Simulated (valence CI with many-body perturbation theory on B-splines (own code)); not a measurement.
## Bh25+: M1 decay

Method: configuration interaction combined with many-body perturbation theory (CI+MBPT): four valence electrons over a frozen Dirac-Fock core [Xe] 4f14 5d10, radial functions for each j: 8 s, 8 p, 9 d, 9 f, 6 g, 3 h, 2 i, with the one-electron correlation potential Σ1, the two-electron term Σ2, the three-electron term Σ3, Breit, model QED; selected CI, second order for the rest (own B-spline code, finite nucleus).

No measured levels were compared; by estimate terms of the open shell hold to a few per cent of their energy, and close levels can change places; configurations with another count of f electrons can be misplaced by thousands of cm⁻¹. Core correlation moves these levels by up to 21000 cm⁻¹, and in measured spectra 5 to 20 % of such shifts remained as error; rates that hang on mixing are uncertain with them. The start configuration was taken from a lighter ion of the sequence.

Lines 51 to 86 of 86 in falling wavelength, among levels below 134570 cm⁻¹, chosen from the decays that carry over 1 % of a level's rate. Wavelengths and rates use the calculated energies, so an error of 2000 cm⁻¹ moves a line at 194.6 nm by 3.9 % and its rate by three times that or more. S is in atomic units (e²a₀⁴ for E2 and M2, e²a₀⁶ for E3), for M1 in squared Bohr magnetons. Weak lines are less certain than strong ones. Lines between different terms over intervals too small for the method are left out, as are lines whose strength nearly cancels. Where a level lies close to another of its J and parity, the split of strength between their lines is uncertain. The highest levels of a list are the least certain.

Levels are named by their leading jj configuration (3d3/2^4 stands for four electrons in 3d with j = 3/2), which in mixed levels can hold well under half, so a name can repeat and another be missing. Letters in brackets count levels of one name in rising energy.

| λ vac (nm) | Upper | Lower | Type | A (s⁻¹) | S (a.u.) |
| --- | --- | --- | --- | --- | --- |
| 194.9 | (5f7/2^2 6s^2) J=2 | (5f5/2 5f7/2 6s^2) J=2 | M1 | 1.73e+03 | 2.37e+00 |
| 194.6 | (5f5/2^2 5f7/2 6s) J=2 [d] | (5f5/2^3 6s) J=3 | M1 | 5.42e+02 | 7.41e-01 |
| 191.9 | (5f5/2 5f7/2^2 6s) J=6 [b] | (5f5/2^2 5f7/2 6s) J=5 [b] | M1 | 1.24e+03 | 4.21e+00 |
| 191.4 | (5f5/2 5f7/2^2 6s) J=4 [a] | (5f5/2^2 5f7/2 6s) J=4 [a] | M1 | 8.45e+02 | 1.98e+00 |
| 189.8 | (5f5/2^2 5f7/2 6s) J=3 [d] | (5f5/2^3 6s) J=2 [b] | M1 | 6.57e+02 | 1.16e+00 |
| 186.8 | (5f5/2^2 5f7/2 6s) J=5 [b] | (5f5/2^3 6s) J=5 | M1 | 1.20e+03 | 3.20e+00 |
| 186.0 | (5f5/2 5f7/2 6s^2) J=4 | (5f5/2^2 6s^2) J=4 | M1 | 7.21e+02 | 1.55e+00 |
| 185.6 | (5f5/2 5f7/2 6s^2) J=3 | (5f5/2^2 6s^2) J=4 | M1 | 7.27e+01 | 1.21e-01 |
| 182.7 | (5f5/2 5f7/2^2 6s) J=7 | (5f5/2^2 5f7/2 6s) J=6 [a] | M1 | 2.70e+03 | 9.17e+00 |
| 182.2 | (5f5/2^3 5f7/2) J=3 [a] | (5f5/2^4) J=4 | M1 | 4.53e+02 | 7.11e-01 |
| 181.2 | (5f5/2^2 5f7/2 6s) J=2 [c] | (5f5/2^3 6s) J=2 [a] | M1 | 3.15e+02 | 3.47e-01 |
| 180.1 | (5f5/2^2 5f7/2 6s) J=0 | (5f5/2^3 6s) J=1 | M1 | 9.20e+02 | 1.99e-01 |
| 179.7 | (5f5/2 5f7/2^2 6s) J=2 | (5f5/2^2 5f7/2 6s) J=2 [a] | M1 | 1.31e+03 | 1.41e+00 |
| 176.5 | (5f5/2 5f7/2^2 6s) J=6 [a] | (5f5/2^2 5f7/2 6s) J=5 [a] | M1 | 3.19e+03 | 8.45e+00 |
| 175.7 | (5f5/2^2 5f7/2 6s) J=1 [b] | (5f5/2^3 6s) J=2 [a] | M1 | 4.21e+02 | 2.54e-01 |
| 174.1 | (5f7/2^2 6s^2) J=4 | (5f5/2 5f7/2 6s^2) J=5 | M1 | 1.82e+02 | 3.21e-01 |
| 172.9 | (5f5/2^2 5f7/2 6s) J=2 [d] | (5f5/2^3 6s) J=2 [b] | M1 | 4.76e+02 | 4.56e-01 |
| 170.5 | (5f7/2^2 6s^2) J=6 | (5f5/2 5f7/2 6s^2) J=5 | M1 | 2.22e+03 | 5.31e+00 |
| 168.5 | (5f5/2^2 5f7/2 6s) J=4 [a] | (5f5/2^3 6s) J=4 | M1 | 1.31e+03 | 2.09e+00 |
| 168.3 | (5f5/2 5f7/2^2 6s) J=4 [b] | (5f5/2^2 5f7/2 6s) J=4 [a] | M1 | 6.04e+02 | 9.61e-01 |
| 167.2 | (5f5/2 5f7/2 6s^2) J=2 | (5f5/2^2 6s^2) J=2 | M1 | 1.28e+03 | 1.11e+00 |
| 167.1 | (5f5/2^2 5f7/2 6s) J=2 [c] | (5f5/2^3 6s) J=1 | M1 | 5.42e+02 | 4.68e-01 |
| 165.7 | (5f5/2 5f7/2^2 6s) J=6 [a] | (5f5/2^2 5f7/2 6s) J=6 [a] | M1 | 4.81e+01 | 1.06e-01 |
| 165.0 | (5f5/2 5f7/2^2 6s) J=5 | (5f5/2^2 5f7/2 6s) J=5 [a] | M1 | 3.89e+02 | 7.13e-01 |
| 161.6 | (5f5/2^2 5f7/2 6s) J=6 [b] | (5f5/2^3 6s) J=5 | M1 | 2.16e+02 | 4.39e-01 |
| 159.4 | (5f5/2^2 5f7/2 6s) J=3 [a] | (5f5/2^3 6s) J=4 | M1 | 1.17e+02 | 1.23e-01 |
| 155.6 | (5f5/2 5f7/2^2 6s) J=5 | (5f5/2^2 5f7/2 6s) J=6 [a] | M1 | 4.36e+02 | 6.70e-01 |
| 154.9 | (5f5/2^2 5f7/2 6s) J=5 [b] | (5f5/2^3 6s) J=4 | M1 | 3.59e+02 | 5.44e-01 |
| 152.0 | (5f5/2^2 5f7/2 6s) J=4 [c] | (5f5/2^3 6s) J=5 | M1 | 2.73e+02 | 3.20e-01 |
| 144.4 | (5f5/2 5f7/2 6s^2) J=1 | (5f5/2^2 6s^2) J=2 | M1 | 2.27e+02 | 7.61e-02 |
| 141.4 | (5f7/2^2 6s^2) J=2 | (5f5/2 5f7/2 6s^2) J=3 | M1 | 7.88e+02 | 4.13e-01 |
| 140.3 | (5f5/2 5f7/2^2 6s) J=6 [b] | (5f5/2^2 5f7/2 6s) J=6 [a] | M1 | 5.29e+02 | 7.05e-01 |
| 139.4 | (5f5/2^2 5f7/2 6s) J=2 [d] | (5f5/2^3 6s) J=1 | M1 | 5.07e+02 | 2.55e-01 |
| 130.4 | (5f5/2^2 5f7/2 6s) J=3 [b] | (5f5/2^3 6s) J=4 | M1 | 2.11e+02 | 1.22e-01 |
| 130.2 | (5f5/2^2 5f7/2 6s) J=4 [c] | (5f5/2^3 6s) J=4 | M1 | 1.12e+02 | 8.27e-02 |
| 105.6 | (5f5/2 5f7/2^2 6s) J=6 [a] | (5f5/2^3 6s) J=5 | M1 | 1.19e+02 | 6.74e-02 |

Cost: the run behind this took 8 min (wall time) on one thread of Arm Neoverse V1. The host was shared with other jobs, which can slow a run.
